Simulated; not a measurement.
All-electron atom: Mo+ in [Kr] 4d5. Calculated with a radial shooting solver on a logarithmic mesh with Libxc functionals: scalar-relativistic Kohn-Sham, exchange-only PBE, spin-polarised, spherical densities, point nucleus; open shells are filled with parallel spins first (spin-orbit coupling, left out, can overturn this in heavy ions).

X-ray form factor f0, the Fourier transform of the density (f0(0) = 41):

sin(theta)/lambda (1/angstrom)  f0 (electrons)
0.05                                    40.297
0.1                                     38.433
0.15                                    35.934
0.2                                     33.268
0.25                                    30.716
0.3                                     28.404
0.4                                     24.617
0.5                                     21.785
0.6                                     19.576
0.8                                     16.011
1                                       12.951
1.25                                     9.892
1.5                                      7.832
2                                        5.806

Cost: the run behind this took 0.28 s of wall time on one thread (processor not recorded).
